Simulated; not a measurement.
B4+, 1 electrons, occupied as 1s1 (the NIST ground configuration). All-electron calculation, non-relativistic Kohn-Sham, PBE, spin-unpolarised, spherical densities, point nucleus; without spin polarisation the odd electron is poorly described. Program: a radial shooting solver on a logarithmic mesh with Libxc functionals.

Radial electron density D(r) = 4 pi r^2 rho(r):

r (bohr),D(r) (e/bohr)
0.01465,0.09130
0.01587,0.1058
0.01706,0.1208
0.01848,0.1397
0.01986,0.1591
0.02151,0.1837
0.02312,0.2087
0.02504,0.2402
0.02691,0.2722
0.02916,0.3123
0.03133,0.3529
0.03394,0.4034
0.03648,0.4541
0.03951,0.5169
0.04246,0.5795
0.046,0.6562
0.04943,0.7321
0.05355,0.8243
0.05755,0.9145
0.06234,1.023
0.067,1.127
0.07258,1.250
0.07799,1.368
0.08449,1.504
0.0908,1.630
0.09836,1.773
0.1057,1.902
0.1145,2.044
0.1231,2.167
0.1333,2.295
0.1433,2.399
0.1552,2.499
0.1668,2.571
0.1807,2.627
0.1942,2.652
0.2103,2.650
0.226,2.618
0.2448,2.549
0.2631,2.456
0.285,2.320
0.3063,2.172
0.3318,1.982
0.3566,1.793
0.3863,1.572
0.4151,1.368
0.4497,1.145
0.4833,0.9527
0.5236,0.7554
0.5626,0.5966
0.6095,0.4443
0.655,0.3302
0.7096,0.2286
0.7625,0.1583
0.826,0.1006
0.8877,0.06408
0.9616,0.03687
1.033,0.02132
1.119,0.01093
1.203,0.005648

D(r) has 1 maximum, at r = 0.200 bohr.

Run time: the run behind this needed 0.03 s (wall time) on one thread of Arm Neoverse N1. The host was shared with other jobs, which can slow a run.
